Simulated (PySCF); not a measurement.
Job file and geometry (Å, from GFN2-xTB) of an NMR shielding run on `[BH3-][P+]1(C(=C)C)CC1`, C₅H₁₂BP, GIAO PBE0/pcSseg-1 NMR shielding, non-relativistic, gas phase in PySCF 2.14.0, density-fitted response routines; density fitting, a coarse starting grid and PySCF grid level 2 are the driver's defaults:

```
$ OMP_NUM_THREADS=1 python probes_run.py task.json out

{"job": {"kind": "nmr", "xc": "PBE0", "basis": "pcSseg-1"}, "charge": 0, "multiplicity": 1}
B     -0.888461     1.976212    -1.198494
P     -0.472716     0.263745    -0.357074
C      1.169967    -0.331948     0.194680
C      1.804074    -1.307610    -0.437908
C      1.743467     0.453881     1.330209
C     -1.485524    -1.236030    -0.569097
C     -1.640601    -0.551776     0.783747
H     -2.065762     1.890321    -1.349934
H     -0.261217     1.993708    -2.206589
H     -0.553501     2.800690    -0.410615
H      1.367593    -1.817285    -1.281229
H      2.786658    -1.635134    -0.136132
H      2.718828     0.071422     1.623060
H      1.073460     0.423390     2.189769
H      1.844611     1.498036     1.032579
H     -1.002348    -2.203103    -0.579030
H     -2.319772    -1.160148    -1.253958
H     -2.575768    -0.041580     0.972528
H     -1.252789    -1.077540     1.646026
```

**Question.** What does the program print?

**Answer.** 
```
coarse grid: 15584 points
cycle   1  E = -563.3283363960  dE =  7.499e-01  |g| = 4.761e-01  |ddm| = 3.821e+00
cycle   2  E = -563.3343481575  dE = -6.012e-03  |g| = 4.711e-01  |ddm| = 1.045e+00
cycle   3  E = -563.3962426084  dE = -6.189e-02  |g| = 7.546e-02  |ddm| = 5.255e-01
cycle   4  E = -563.3975272152  dE = -1.285e-03  |g| = 3.462e-02  |ddm| = 1.225e-01
cycle   5  E = -563.3978280528  dE = -3.008e-04  |g| = 8.449e-03  |ddm| = 3.376e-02
cycle   6  E = -563.3978462217  dE = -1.817e-05  |g| = 1.941e-03  |ddm| = 1.185e-02
cycle   7  E = -563.3978471458  dE = -9.241e-07  |g| = 5.853e-04  |ddm| = 2.432e-03
final grid: 143640 points
cycle   8  E = -563.4412710172  dE = -4.730e-05  |g| = 8.643e-03  |ddm| = 3.340e-02
cycle   9  E = -563.4412671617  dE =  3.855e-06  |g| = 9.635e-03  |ddm| = 1.537e-02
cycle  10  E = -563.4412906591  dE = -2.350e-05  |g| = 1.059e-03  |ddm| = 8.644e-03
cycle  11  E = -563.4412909888  dE = -3.297e-07  |g| = 2.185e-04  |ddm| = 1.542e-03
cycle  12  E = -563.4412910012  dE = -1.237e-08  |g| = 6.981e-05  |ddm| = 2.995e-04
cycle  13  E = -563.4412910024  dE = -1.243e-09  |g| = 2.070e-05  |ddm| = 9.559e-05
cycle  14  E = -563.4412910026  dE = -1.032e-10  |g| = 7.767e-06  |ddm| = 2.643e-05
converged SCF energy = -563.4412910026

GIAO shielding tensors (ppm)
atom      isotropic    diamagn.    paramagn.     s11        s22        s33       span
  0 B      147.240     189.143     -41.903    133.554    144.678    163.489     29.935
  1 P      478.736     969.996    -491.260    279.647    317.141    839.419    559.773
  2 C       33.611     267.504    -233.894    -79.060     23.970    155.922    234.982
  3 C       55.180     253.678    -198.498    -57.181     73.481    149.239    206.420
  4 C      161.251     246.744     -85.493    145.107    152.005    186.641     41.535
  5 C      174.176     259.555     -85.379    141.445    178.419    202.665     61.220
  6 C      175.864     258.433     -82.569    142.358    177.816    207.417     65.060
  7 H       31.411      29.862       1.549     27.035     29.398     37.800     10.764
  8 H       30.373      29.271       1.102     26.521     28.941     35.657      9.136
  9 H       30.182      29.481       0.701     26.250     29.215     35.080      8.830
 10 H       25.976      32.861      -6.885     21.723     24.319     31.887     10.164
 11 H       25.800      30.951      -5.152     22.846     24.630     29.924      7.078
 12 H       29.710      29.564       0.146     25.506     27.586     36.038     10.532
 13 H       29.673      30.343      -0.671     24.747     30.038     34.232      9.485
 14 H       29.177      29.412      -0.234     24.543     28.700     34.288      9.745
 15 H       30.282      33.786      -3.504     24.729     27.405     38.713     13.984
 16 H       30.474      32.181      -1.707     24.984     26.323     40.115     15.131
 17 H       30.593      32.221      -1.628     25.251     26.323     40.207     14.957
 18 H       30.715      33.298      -2.584     25.525     27.461     39.158     13.633
```

Size and cost of the density-fitted run: 186 basis functions, 48 s wall time on 1 thread of an Arm Neoverse N1, shared host; peak memory 0.84 GiB.
